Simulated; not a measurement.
PBE against PBE0 for [AlBr2]+. Each level is taken at its own relaxed geometries (where no basis is named, def2-TZVP; DFT functionals carry a dispersion term only where D3 is named).

The structure compared is the lowest at PBE0 among those that both levels reach and that pass the checks made (modes over 15 cm⁻¹, clear bonding, no singlet with degenerate open orbitals and, where defined, T1 under 0.022 for singlets or 0.03 for open shells and <S²> within 0.1 of the pure value). Its geometry at PBE:

```xyz
3

Al    -0.0009    -0.0003    -0.0003
Br    -0.1665     1.7030    -1.3275
Br     0.1673    -1.7027     1.3277
```
Charge +1, spin multiplicity 1.

```
quantity                                                PBE  r2SCAN  B3LYP (VWN5)  PBE0
----------------------------------------------------  -----  ------  ------------  ----
mean Br–Al bond of the singlet (Å)                    2.166   2.149         2.159   ___
highest mode of the singlet (cm⁻¹)                      649     674           657   ___
harmonic zero-point energy of the singlet (kcal/mol)   1.59    1.66          1.62   ___
```

Task: Estimate the withheld PBE0 values from the levels shown.

Result: 
- mean Br–Al bond of the singlet (Å), PBE0: 2.149
- highest mode of the singlet (cm⁻¹), PBE0: 673
- harmonic zero-point energy of the singlet (kcal/mol), PBE0: 1.66

PBE − PBE0: mean Br–Al bond of the singlet (Å) +0.017; highest mode of the singlet (cm⁻¹) -24; harmonic zero-point energy of the singlet (kcal/mol) -0.06.

Singlets are unrestricted at PBE, r2SCAN, B3LYP (VWN5), PBE0. Only some starts were tried; other isomers or loose complexes may lie lower. Multiplicity 3 is left out (borderline bonding at PBE0). Modes are matched by rank, not by symmetry. 

PBE0 is itself an approximate functional, so these are differences between two approximations. Differences are taken before rounding.
Bonds are judged by distance (1.2 times the sum of covalent radii, 1.32 for bridging hydrogen, 1.5 where pieces are held stiffly; atoms across a flat four-ring of two O, N, S or halogen bridges, and doubly bridged s-block atoms, are not joined).
